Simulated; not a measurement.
Consider the redistribution: `C[SiH2][GaH][Br]` + `[SiH3]OBS` → `[SiH3][O][GaH][Br]` + `C[SiH2]BS`.

Isolated molecules relaxed with PBE0-D4/def2-TZVP; ΔE leaves out vibrations. CBS: MP2 limit from def2 TZ/QZ plus the TZ coupled-cluster correction, frozen cores. DFT in def2-TZVPP. B3LYP here is the variant with VWN-RPA as its local correlation; programs differ in this. For Br, Ga outer-core shells are correlated without core-valence functions, which leaves a few kJ/mol of doubt a bond. Scalar relativity is left out up to krypton. One conformer a species, not always the lowest.

CCSD(T)/CBS gives +69.1 kJ/mol.

**Question.** Another level gave +63.8 kJ/mol. Which?
A. B3LYP-D4/def2-TZVPP
B. MP2/def2-TZVPP
C. LC-ωPBE/def2-TZVPP
D. r2SCAN0/def2-TZVPP

**Answer.** B. MP2/def2-TZVPP 63.8, r2SCAN0 73.9, LC-ωPBE 69.7, B3LYP-D4 78.1 kJ/mol.

Largest T1 diagnostic among the species: 0.014.

At CCSD(T), def2-SVP lies −3.3 kJ/mol from the extrapolated value and def2-TZVPP −4.3 kJ/mol. Leaving LDA and LC-ωPBE aside and taking each functional with its dispersion term where it has one, the values, not all of them listed here, spread over 8.8 kJ/mol, from ωB97X-V to B3LYP-D4. LDA lies +6.9 kJ/mol from PBE without D4.

CCSD(T)/CBS has its own doubt, a few kJ/mol and more with outer-core shells, so smaller differences from it don't rank the levels.

Wall-clock times of runs on species here (8 to 11 atoms): LC-wPBE/def2-TZVPP single point (3 runs), 2.8 to 3.2 s each; B3LYP-D4/def2-TZVPP single point (4 runs), 5 to 6.5 s each; PBE0-D4/def2-TZVP relaxation (4 runs), 24 s to 2.7 min each; CCSD(T)/def2-TZVPP single point (4 runs), 59 s to 4.4 min each. They ran on 2 to 4 threads of AMD EPYC 7B13 or AMD EPYC 9B14 (where recorded). Some hosts were shared with other jobs. The program was a development build.
